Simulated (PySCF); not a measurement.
# Core-level binding energies of cyclo-(Cl2SiCH2)2

Compound: cyclo-(Cl2SiCH2)2, C₂H₄Cl₄Si₂.
Bonds: Si1–Cl2, Si1–Cl3, Si1–C4, Si1–C8, C4–Si5, Si5–Cl6, Si5–Cl7, Si5–C8. Hydrogens: H9, H10 on C4; H11, H12 on C8.

Computed with delta-SCF UKS SCAN, pcX-2 on the ionised atom, pcseg-1 elsewhere, spin-free X2C (PySCF). Binding energies are ΔSCF values: E(core-ionised, relaxed orbitals) − E(ground state) at a fixed geometry, referred to the vacuum level.

Q: List the computed XPS lines with their assignment.

A: 
```
        atom(s)     bonded to     level  binding energy (eV)  2p1/2 (eV)  count
Cl2/Cl3/Cl6/Cl7            Si     Cl 1s              2828.89           –      4
        Si1/Si5  2 Cl and 2 C     Si 1s              1848.65           –      2
          C4/C8  2 H and 2 Si      C 1s               290.46           –      2
Cl2/Cl3/Cl6/Cl7            Si  Cl 2p3/2               206.30      207.95      4
        Si1/Si5  2 Cl and 2 C  Si 2p3/2               108.58      109.21      2
```

Q: Which effective nuclear charge Zeff reproduces each element's mean 1s value in the hydrogen-like formula E = 13.606 eV × Zeff²?

A: C (Z = 6): mean 290.5 eV, Zeff = 4.62, Z − Zeff = 1.38; Si (Z = 14): mean 1848.6 eV, Zeff = 11.66, Z − Zeff = 2.34; Cl (Z = 17): mean 2828.9 eV, Zeff = 14.42, Z − Zeff = 2.58. Means run over the listed sites, weighted by atom count.

Q: Which photon energy gives electrons from Si 1s of Si1/Si5 a kinetic energy of 200 eV, and what is their de Broglie wavelength?

A: hν = 1848.65 + 200 = 2048.65 eV, recoil neglected; λ = 12.264 Å/√(E/eV) = 0.87 Å.

Topologically equivalent atoms share the value of their first member; where this conformer doesn't relate them by symmetry, their own values could differ. Spin–orbit coupling isn't in the SCF: each 2p doublet comes from a relaxed spin-free hole plus a matrix of the shell (mean-field spin–orbit coupling and the ground-state 2p splitting), with 2p3/2 averaged over its two sublevels. 2p1/2 minus 2p3/2 (ligand field included): Si 0.63 eV, Cl 1.65 eV. Geometry: PBE0-D3(BJ)/def2-SVP, one conformer, isolated molecule.

The PySCF run behind this (12 atoms in its input) took 65 s on one thread of Arm Neoverse N1, with a peak memory of 0.72 GiB. The host was shared with other jobs, which can slow a run.
